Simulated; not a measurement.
Values are calculated unless marked as measured or tabulated.
Species: F III. Configuration: [He] 2s2 2p3. Level of theory: scalar-relativistic Kohn-Sham, BLYP, spin-unpolarised, spherical densities, finite nucleus; Fermi nuclear charge, rms radius 2.8976 fm (a radial shooting solver on a logarithmic mesh with Libxc functionals).

X-ray form factor f0, the Fourier transform of the density (f0(0) = 7):

sin(theta)/lambda (1/angstrom)  f0 (electrons)
0.05                                     6.906
0.1                                      6.638
0.15                                     6.228
0.2                                      5.723
0.25                                     5.172
0.3                                      4.618
0.4                                      3.619
0.5                                      2.853
0.6                                      2.322
0.8                                      1.745
1                                        1.486
1.25                                     1.292
1.5                                      1.125
2                                        0.816

Time and hardware: the run behind this took 0.06 s of wall time on one thread (processor not recorded).
